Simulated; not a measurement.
Tb21+, configuration [Kr] 4d7.75 5d0.25 (fractional occupations, a model configuration). Method: scalar-relativistic Kohn-Sham, exchange-only LDA, spin-polarised, spherical densities, point nucleus; open shells are filled with parallel spins first (spin-orbit coupling, left out, can overturn this in heavy ions); computed with a radial shooting solver on a logarithmic mesh with Libxc functionals.

Normalised radial functions P(r) = r R(r), r in bohr:

| r | 4p up | 5d down |
|---|---|---|
| 0.001005 | 0.0030 | 0.0000 |
| 0.001151 | 0.0038 | 0.0000 |
| 0.001308 | 0.0047 | 0.0000 |
| 0.001499 | 0.0060 | 0.0000 |
| 0.001717 | 0.0075 | 0.0000 |
| 0.001952 | 0.0094 | 0.0000 |
| 0.002236 | 0.0118 | 0.0001 |
| 0.002562 | 0.0149 | 0.0001 |
| 0.002911 | 0.0185 | 0.0001 |
| 0.003336 | 0.0233 | 0.0002 |
| 0.003791 | 0.0289 | 0.0003 |
| 0.004343 | 0.0363 | 0.0004 |
| 0.004976 | 0.0455 | 0.0005 |
| 0.005656 | 0.0563 | 0.0008 |
| 0.006479 | 0.0703 | 0.0011 |
| 0.007423 | 0.0875 | 0.0016 |
| 0.008437 | 0.1072 | 0.0023 |
| 0.009666 | 0.1324 | 0.0033 |
| 0.01099 | 0.1608 | 0.0046 |
| 0.01259 | 0.1963 | 0.0066 |
| 0.01442 | 0.2380 | 0.0095 |
| 0.01639 | 0.2829 | 0.0132 |
| 0.01878 | 0.3365 | 0.0186 |
| 0.02134 | 0.3917 | 0.0256 |
| 0.02445 | 0.4536 | 0.0357 |
| 0.02801 | 0.5161 | 0.0493 |
| 0.03184 | 0.5714 | 0.0663 |
| 0.03648 | 0.6206 | 0.0898 |
| 0.04179 | 0.6522 | 0.1199 |
| 0.0475 | 0.6574 | 0.1553 |
| 0.05441 | 0.6271 | 0.2010 |
| 0.06185 | 0.5563 | 0.2515 |
| 0.07085 | 0.4289 | 0.3119 |
| 0.08118 | 0.2454 | 0.3762 |
| 0.09226 | 0.0262 | 0.4357 |
| 0.1057 | -0.2409 | 0.4902 |
| 0.1211 | -0.5154 | 0.5253 |
| 0.1376 | -0.7449 | 0.5292 |
| 0.1577 | -0.9129 | 0.4902 |
| 0.1792 | -0.9583 | 0.4032 |
| 0.2053 | -0.8527 | 0.2529 |
| 0.2352 | -0.5768 | 0.0477 |
| 0.2674 | -0.1800 | -0.1790 |
| 0.3063 | 0.3330 | -0.4238 |
| 0.3482 | 0.8259 | -0.6171 |
| 0.3989 | 1.2678 | -0.7340 |
| 0.457 | 1.5435 | -0.7149 |
| 0.5194 | 1.6106 | -0.5507 |
| 0.595 | 1.4852 | -0.2301 |
| 0.6817 | 1.2123 | 0.1914 |
| 0.7748 | 0.8951 | 0.6036 |
| 0.8877 | 0.5720 | 0.9614 |
| 1.009 | 0.3301 | 1.1469 |
| 1.156 | 0.1584 | 1.1470 |
| 1.324 | 0.0639 | 0.9710 |
| 1.505 | 0.0228 | 0.7157 |
| 1.724 | 0.0061 | 0.4394 |
| 1.976 | 0.0013 | 0.2248 |
| 2.245 | 0.0002 | 0.0995 |
| 2.572 | 0.0000 | 0.0337 |
| 2.924 | 0.0000 | 0.0096 |
| 3.35 | 0.0000 | 0.0019 |

4p up: eigenvalue -820.09 eV, 2 radial nodes at r = 0.0936, 0.281 bohr, <r> = 0.536 bohr, 90 % of the charge inside 0.769 bohr. 5d down (empty): eigenvalue -361.39 eV, 2 radial nodes at r = 0.242, 0.642 bohr, <r> = 1.08 bohr, 90 % of the charge inside 1.52 bohr.

The run behind this needed 0.17 s of wall time on one thread (processor not recorded).
